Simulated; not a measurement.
Trial structure: C2H8Cl2Si2 (intended: SMILES C[SiH2][Si@H](Cl)CCl), positions of C1 and Si3 exchanged.

```xyz
14

C      0.8878     0.6121    -0.2557
Si    -0.8993    -0.6213     0.2667
Si    -2.4477     0.3567    -0.0905
Cl     0.8009     1.1193    -2.2846
C      2.4481    -0.3601     0.0733
Cl     2.5935    -0.6909     1.8146
H     -2.4453     1.2860     0.5153
H     -2.4791     0.6176    -1.1683
H     -3.3374    -0.2527     0.1691
H     -0.8536    -0.9678     1.6947
H     -0.8960    -1.8497    -0.5408
H      0.8911     1.8393     0.5541
H      3.3256     0.2295    -0.2627
H      2.4114    -1.3180    -0.4850
```
Charge 0, spin multiplicity 1.

Calculation: PBE0/def2-TZVP, restricted.

After 18 energy evaluations the energy has fallen by 301.8 kcal/mol and it rearranges, SMILES [SiH3][SiH2][C@H](Cl)CCl. Against the start: Newly counted as bonds: C1–C5 (1.87 → 1.51 Å), C1–H12 (1.47 → 1.09 Å). The end point (C1): minimum.

Final geometry:
```xyz
14

C      0.9509     0.4257    -0.0454
Si    -0.5676    -0.6684     0.3289
Si    -2.5372     0.4753    -0.2193
Cl     0.7514     1.0779    -1.7117
C      2.2963    -0.2679    -0.0032
Cl     2.6403    -0.8461     1.6472
H     -2.4847     1.8555     0.3349
H     -2.7407     0.5463    -1.6883
H     -3.6928    -0.2355     0.3926
H     -0.5777    -1.0300     1.7712
H     -0.4194    -1.9091    -0.4801
H      0.9638     1.2939     0.6163
H      3.0993     0.4154    -0.2783
H      2.3179    -1.1331    -0.6646
```

Another start of this set ends 47.4 kcal/mol lower at this level (the intended structure, SMILES C[SiH2][Si@H](Cl)CCl; C1). Bonds are judged by distance (1.2 times the sum of covalent radii, 1.32 for bridging hydrogen, 1.5 where pieces are held stiffly; atoms across a flat four-ring of two O, N, S or halogen bridges, and doubly bridged s-block atoms, are not joined).
